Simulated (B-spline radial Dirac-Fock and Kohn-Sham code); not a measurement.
Binding energies of Cm⁵⁹⁺

System: curium as Cm⁵⁹⁺, configuration 1s2 2s2 2p6 3s2 3p6 3d10 4s2 4p6 4d1; nuclear rms radius 5.8153 fm (A = 247).

Input of the calculation (task.json; shells as n, l, electrons):

```json
{"items": [{
  "Z": 96,
  "q": 59,
  "cfg": [[1, 0, 2], [2, 0, 2], [2, 1, 6], [3, 0, 2], [3, 1, 6], [3, 2, 10], [4, 0, 2], [4, 1, 6], [4, 2, 1]],
  "A": 247,
  "rrms": 5.8153,
  "do": ["binding"]
}]}
```

Run with: `python xray_run.py task.json out`

Model: Dirac-Fock energy differences between relaxed states, corrected for Breit and QED terms. Program: a B-spline atomic structure program. No correlation. Energies are counted from the vacuum level.

All terms are in eV, carry their sign (relaxation lowers the binding energy) and add up to the binding energy; ⟨r⟩ is the mean radius of the orbital in the initial state.

```
  subshell  −ε (Koopmans)  relaxation    Breit      QED  binding energy  ⟨r⟩ (bohr)
    K (1s)       132626.1      -68.35  -561.24  -298.53        131697.9       0.013
   L1 (2s)        28132.9      -26.73   -72.82   -50.93         27982.4       0.053
L2 (2p1/2)        27266.2      -32.38  -118.43    -5.11         27110.2       0.043
L3 (2p3/2)        22513.7      -26.03   -61.70    -6.94         22419.1       0.053
   M1 (3s)         9686.1       -6.33   -16.18   -12.34          9651.2       0.136
M2 (3p1/2)         9302.0       -7.37   -26.04    -1.64          9267.0       0.127
M3 (3p3/2)         8146.2       -5.66   -13.17    -2.01          8125.3       0.145
M4 (3d3/2)         7561.8       -7.71   -11.70     0.78          7543.2       0.125
M5 (3d5/2)         7332.7       -7.02    -8.02     0.23          7317.9       0.130
   N1 (4s)         4576.8       -0.87    -5.37    -4.07          4566.5       0.274
N2 (4p1/2)         4392.5       -1.02    -8.39    -0.52          4382.5       0.269
N3 (4p3/2)         4006.6       -0.78    -4.21    -0.68          4000.9       0.295
 N4,5 (4d)         3716.2       -0.86    -2.76     0.13          3712.7       0.288
```

For the deepest level, K (1s), the Breit terms make up -0.426 % of the binding energy, QED -0.227 % and orbital relaxation -0.052 %.

Spin-orbit splittings: 2p 4691.2 eV, 3p 1141.6 eV, 3d 225.2 eV, 4p 381.6 eV.

Going to the tabulated ground configuration of the next ion removes an electron from N4,5 (4d), computed at 3712.7 eV. NIST lists 3758 ± 7 eV as the ionisation energy of this species (theoretical), +45.31 eV from the computed value. Where a p, d or f shell is open in either ion the computed value averages over both j values and all terms, while the table refers to the lowest levels; that difference holds spin-orbit splitting (largest in heavy or highly charged ions), term energies where several electrons share open shells, and correlation, and it can reach 10 % or more.
